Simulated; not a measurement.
Saddle point of C3H11AlO, closed shell (C₃H₉Al ([CH3][Al]([CH3])[CH3]) + H₂O → C₂H₇AlO ([CH3][Al]([CH3])[OH]) + CH₄; bonds formed: C2–H5; dative contacts that become bonds: Al1–O6; bonds broken: Al1–C2, H5–O6), PBE0-D4/def2-TZVP structure:

```xyz
16
angstrom
Al -0.2073 0.1291 -0.2048
C 1.5394 -0.4401 0.8819
C -0.0674 -0.4401 -2.0655
C -1.8205 -0.1083 0.8796
H 1.1653 0.9804 0.6055
O 0.5494 1.8410 0.0855
H 2.4873 -0.5252 0.3457
H 1.0960 -1.4488 0.8700
H 1.7473 -0.2539 1.9395
H -0.1818 -1.5241 -2.1691
H -0.8482 0.0194 -2.6808
H 0.8960 -0.1692 -2.5069
H -2.6626 0.4655 0.4768
H -1.6839 0.2030 1.9203
H -2.1409 -1.1553 0.8992
H 0.1319 2.4265 0.7232
```

Energies are electronic, without zero-point energy. Barriers and step energies count from the start structure reached by relaxing down the imaginary mode; all methods use the PBE0-D4 structures, on which another method's saddle can fall below an end. Computed with an electronic-structure code (basis: def2-TZVPP, with def2-QZVPP for the basis limit); correlated methods freeze the cores. B3LYP uses VWN-RPA correlation. Extrapolation: Hartree–Fock as exp(−7.88 √X), correlation as X^−2.97.

```json
{"method": "SPW92", "barrier (eV)": "0.257", "step energy (eV)": "-0.740"}
{"method": "PBE-D4", "barrier (eV)": "0.441", "step energy (eV)": "-0.882"}
{"method": "BLYP-D4", "barrier (eV)": "0.538", "step energy (eV)": "-1.023"}
{"method": "r2SCAN-D4", "barrier (eV)": "0.505", "step energy (eV)": "-0.905"}
{"method": "B97M-V", "barrier (eV)": "0.680", "step energy (eV)": "-0.942"}
{"method": "PBE0-D4", "barrier (eV)": "?", "step energy (eV)": "-0.844"}
{"method": "B3LYP-D4", "barrier (eV)": "0.631", "step energy (eV)": "-0.983"}
{"method": "r2SCAN0-D4", "barrier (eV)": "0.606", "step energy (eV)": "-0.873"}
{"method": "BHLYP-D4", "barrier (eV)": "0.789", "step energy (eV)": "-0.959"}
{"method": "CAM-B3LYP-D4", "barrier (eV)": "0.650", "step energy (eV)": "-0.959"}
{"method": "wB97X-V", "barrier (eV)": "0.675", "step energy (eV)": "-0.902"}
{"method": "wB97M-V", "barrier (eV)": "?", "step energy (eV)": "-0.885"}
{"method": "B2PLYP", "barrier (eV)": "0.663", "step energy (eV)": "-0.981"}
{"method": "PBE-QIDH", "barrier (eV)": "0.656", "step energy (eV)": "-0.852"}
{"method": "RPA on PBE", "barrier (eV)": "?", "step energy (eV)": "-0.900"}
{"method": "HF", "barrier (eV)": "1.131", "step energy (eV)": "-1.038"}
{"method": "MP2", "barrier (eV)": "0.645", "step energy (eV)": "-0.917"}
{"method": "CCSD", "barrier (eV)": "0.789", "step energy (eV)": "-0.910"}
{"method": "CCSD(T)", "barrier (eV)": "0.717", "step energy (eV)": "-0.893"}
```

Fill in the withheld barriers. (Judge from chemistry; the value comes from the calculation.)

The calculation gives: wB97M-V 0.676; PBE0-D4 0.571; RPA on PBE 0.711 eV. Each is the energy of the saddle less that of the start structure, by the same method.

For comparison, the barrier by CCSD(T) at an estimated basis limit (MP2 extrapolated from triple and quadruple zeta, plus CCSD(T) − MP2 in triple zeta) is 0.708 eV.

No T1 diagnostic of these runs exceeds 0.011.

The step is the kind of ligand exchange by which a precursor binds to a hydroxyl group, or is hydrolysed, in atomic layer deposition of oxides.

Labels in which every atom is bracketed show which atoms are joined, not bond orders.

For scale, one of the runs: CCSD(T)/def2-TZVPP, 320 basis functions, launched by `dft run in.yaml --threads 8 --pin off --events-out ev --progress --plain --max-ram 19148MiB`. The run took 4.2 min on 8 CPU threads of an Arm Neoverse V1 (shared host), with 13 GiB of host memory at its peak.
